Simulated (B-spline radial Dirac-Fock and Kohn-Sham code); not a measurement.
**No⁸⁷⁺: eigenvalues, ΔSCF and the reference**

System: the No⁸⁷⁺ ion, [Ne] 3s2 3p3.

The density-functional columns are spherical, spin-unpolarised Dirac-Kohn-Sham results without Breit or QED terms: −ε is minus the orbital energy of the initial state and ΔSCF the difference of two total energies. The reference in the last column comes from ΔSCF Dirac-Fock with Breit, self-energy and vacuum polarisation, finite nucleus, configuration average. All numbers are from a radial B-spline solver, in eV; a selection of levels is shown. The Kohn-Sham columns are given as differences from the reference. For the 1s level of heavy atoms much of the gap between ΔSCF and the reference is the Breit and QED part, -1054.4 eV here; for other levels the error of the functional can be larger.

| level | LDA −ε − DF | LDA ΔSCF − DF | Dirac-Fock |
| --- | --- | --- | --- |
| K (1s) | +73.7 | +1071.2 | 158194.1 |
| L1 (2s) | -212.5 | +32.4 | 37806.7 |
| L3 (2p3/2) | -169.0 | +68.1 | 30384.3 |
| M1 (3s) | -66.6 | +31.7 | 15078.1 |
| M2,3 (3p) | -62.8 | +33.6 | 13581.8 |

Values without a named source are computed, but for edge energies of neutral atoms, which are taken from tables.
